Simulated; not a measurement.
The einsteinium ion Es69+, configuration [Ar] 3d10 4s2 (the NIST ground configuration). Method: Dirac Kohn-Sham, PBE, spin-unpolarised, spherical densities, point nucleus; computed with a radial shooting solver on a logarithmic mesh with Libxc functionals.

Radial electron density D(r) = 4 pi r^2 rho(r):

| r (bohr) | D(r) (e/bohr) |
|---|---|
| 0.0005739 | 17.91 |
| 0.0006419 | 20.62 |
| 0.0007237 | 23.94 |
| 0.0008095 | 27.47 |
| 0.0009127 | 31.76 |
| 0.001029 | 36.62 |
| 0.001151 | 41.71 |
| 0.001298 | 47.79 |
| 0.001452 | 54.09 |
| 0.001637 | 61.51 |
| 0.001845 | 69.61 |
| 0.002064 | 77.77 |
| 0.002327 | 87.07 |
| 0.002603 | 96.17 |
| 0.002935 | 106.2 |
| 0.003309 | 116.3 |
| 0.003701 | 125.6 |
| 0.004173 | 135.0 |
| 0.004668 | 142.9 |
| 0.005263 | 150.2 |
| 0.005934 | 155.6 |
| 0.006637 | 158.9 |
| 0.007483 | 160.1 |
| 0.00837 | 159.0 |
| 0.009437 | 155.8 |
| 0.01064 | 150.9 |
| 0.0119 | 145.6 |
| 0.01342 | 140.2 |
| 0.01501 | 136.6 |
| 0.01692 | 135.5 |
| 0.01908 | 138.4 |
| 0.02134 | 144.9 |
| 0.02406 | 155.4 |
| 0.02713 | 167.8 |
| 0.03035 | 178.8 |
| 0.03421 | 187.0 |
| 0.03827 | 189.0 |
| 0.04315 | 184.1 |
| 0.04865 | 172.8 |
| 0.05441 | 159.6 |
| 0.06135 | 147.4 |
| 0.06862 | 142.0 |
| 0.07737 | 144.6 |
| 0.08724 | 153.9 |
| 0.09758 | 163.2 |
| 0.11 | 166.3 |
| 0.1231 | 158.0 |
| 0.1387 | 136.1 |
| 0.1564 | 105.8 |
| 0.175 | 76.64 |
| 0.1973 | 50.77 |
| 0.2207 | 33.82 |
| 0.2488 | 22.14 |
| 0.2805 | 14.41 |
| 0.3138 | 9.038 |
| 0.3538 | 4.759 |
| 0.3957 | 2.181 |
| 0.4461 | 0.7472 |
| 0.503 | 0.1939 |
| 0.5626 | 0.04156 |
| 0.6344 | 0.005716 |
| 0.7096 | 0.0006348 |

D(r) has 3 maxima, at r = 0.00748, 0.0377, 0.107 bohr, and minima at 0.0165, 0.0703 bohr, inside which lie 2.14, 10.94 electrons.

The calculation behind this took 0.09 s of wall time on one thread (processor not recorded).
